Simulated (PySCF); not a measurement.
**Two-photon absorption: SMILES O=C/C=C(C=O)/C=C\C=C\[O-], [C₈H₇O₃]-, charge -1**

Geometry:
| atom | x (Å) | y (Å) | z (Å) |
| --- | --- | --- | --- |
| O1 | 3.676 | -1.585 | 4.263 |
| C2 | 2.784 | -1.625 | 3.419 |
| C3 | 2.235 | -0.468 | 2.773 |
| C4 | 1.217 | -0.409 | 1.823 |
| C5 | 0.524 | -1.655 | 1.384 |
| O6 | 1.026 | -2.743 | 1.223 |
| C7 | 0.697 | 0.821 | 1.348 |
| C8 | -0.198 | 1.052 | 0.294 |
| C9 | -0.701 | 0.232 | -0.707 |
| C10 | -1.662 | 0.738 | -1.638 |
| O11 | -2.187 | 0.146 | -2.572 |
| H12 | 2.353 | -2.607 | 3.110 |
| H13 | 2.660 | 0.483 | 3.116 |
| H14 | -0.575 | -1.513 | 1.230 |
| H15 | 1.068 | 1.713 | 1.864 |
| H16 | -0.557 | 2.091 | 0.233 |
| H17 | -0.358 | -0.794 | -0.865 |
| H18 | -1.929 | 1.821 | -1.444 |

Total charge -1.

The calculation used TDDFT CAM-B3LYP/aug-cc-pVDZ excited states, vertical, gas phase in PySCF 2.14.0. Geometry: PBE0-D3(BJ)/def2-SVP.

For a gas-phase anion, states above the detachment energy (about 2.7 eV, taken as minus the energy of the highest occupied orbital) lie in the continuum and depend on the basis.

(1) Give the one- and two-photon strengths of the lowest singlets.

## Answers

(1) δ for parallel linear polarisation; σ at the peak of a Lorentzian of half width 0.1 eV, single beam; Ω is circular over linear.
| state | E (eV) | f | photon λ (nm) | δ (au) | σ (GM) | Ω | main |
| --- | --- | --- | --- | --- | --- | --- | --- |
| S1 | 2.64 | 0.443 | 939 | 616 | 1.57 | 1.01 | HOMO→LUMO 0.91 |
| S2 | 3.47 | 0.023 | 715 | 131 | 0.58 | 1.44 | HOMO→LUMO+1 0.85 |
| S3 | 3.50 | 0.001 | 709 | 21.4 | 0.10 | 0.52 | HOMO−1→LUMO 0.69, HOMO−4→LUMO 0.10 |
| S4 | 3.81 | 0.375 | 651 | 278 | 1.48 | 1.19 | HOMO→LUMO+3 0.43, HOMO→LUMO+7 0.28 |
| S5 | 3.86 | 0.001 | 643 | 7.38 | 0.04 | 1.49 | HOMO−4→LUMO 0.30, HOMO−3→LUMO 0.19 |
| S6 | 4.06 | 0.004 | 611 | 370 | 2.23 | 1.39 | HOMO→LUMO+2 0.82 |

Among these, the strongest one-photon state is S1, the strongest two-photon state S6.

Timing: the PySCF run behind this (18 atoms in its input) took 94 s of wall time on one thread of AMD EPYC 9R14. The host was shared with other jobs.
